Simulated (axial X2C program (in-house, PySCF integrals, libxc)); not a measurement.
## Curves of HDbH⁺ from open-shell CI on d2 s0 p(π)0

Calculated with an axial X2C code built on PySCF integrals: two-component X2C with atomic mean-field Coulomb and Gaunt terms, basis H dyall-v3z, Db dyall-v3z (cores contracted in-house). Orbitals come from Hartree–Fock averaged over the configuration Db d2 s0 p(π)0; CI then distributes these electrons over the d, s, p(π) shells of Db.

Scan along the symmetric stretch (R is each bond); masses H 1.008 u, Db 268 u (mass number), H 1.008 u. Energies in cm⁻¹ from the lowest point; levels are followed by energy order within each Ω. Lowest level at 1.893 Å: 100% d2.

```
R (Å)  (1)Ω=0  (1)Ω=1  (1)Ω=2  (1)Ω=3  (2)Ω=0  (3)Ω=0  (2)Ω=1
1.760    1459    2152    4977    9879   13418   13615   14165
1.827     131     600    3407    8284   12039   12155   12781
1.893       0     271    3061    7928   11821   11850   12555
1.969     986    1054    3824    8695   12594   12668   13381
2.044    2877    2767    5518   10403   14217   14387   15051
2.130    5875    5584    8311   13224   16889   17152   17709
2.234   10316    9837   12532   17489   20930   21272   21657
```

**Question.** Fit the curves (1)Ω=0, (1)Ω=1, (1)Ω=2, (1)Ω=3, (2)Ω=1 near their minima.

**Answer.** From the open-shell CI curves, Te from the lowest:

```json
{"level": "(1)Ω=0", "Te (cm⁻¹)": "0", "Re (Å)": "1.868", "ωe (cm⁻¹)": "1969.4"}
{"level": "(1)Ω=1", "Te (cm⁻¹)": "326", "Re (Å)": "1.881", "ωe (cm⁻¹)": "1945.9"}
{"level": "(1)Ω=2", "Te (cm⁻¹)": "3118", "Re (Å)": "1.882", "ωe (cm⁻¹)": "1942.7"}
{"level": "(1)Ω=3", "Te (cm⁻¹)": "7986", "Re (Å)": "1.882", "ωe (cm⁻¹)": "1953.4"}
{"level": "(2)Ω=1", "Te (cm⁻¹)": "12591", "Re (Å)": "1.875", "ωe (cm⁻¹)": "1909.7"}
```

Without dynamic correlation distances can be off by several hundredths of an Å (long for ionic bonds, short for multiple bonds) and the wavenumbers are rough.

The 7 lowest curves are shown; the next is (3)Ω=1, from 13315 cm⁻¹.

There is no dynamic correlation: spin–orbit spacings and, for f shells, spacings inside one term are the most reliable numbers, splittings between terms come out too wide, and energies between configurations are not reliable, so the lowest level need not be the ground state of the molecule. For d shells the ligand-field splittings (σ, π, δ) and their order can be off by a thousand cm⁻¹ or more. At most 6 roots were kept for each Ω > 0 (twice that for Ω = 0) within 3.2 eV of the lowest, so higher up levels can be missing between those listed; levels with Ω > 0 are doubly degenerate and listed once, Ω = 0 levels singly. Some active spinors are only partly of the character that their shell is named for, so the shell names and counts are nominal. States that fill the shells left empty in the average are placed too high. The molecule was held linear; bending was not examined.

Run times: 9 timed runs behind this (inputs of 3 atoms) took 1.5 to 35 s of wall time each (median 1.9 s), on one thread of Arm Neoverse V1. The hosts were shared, so the times are rough.
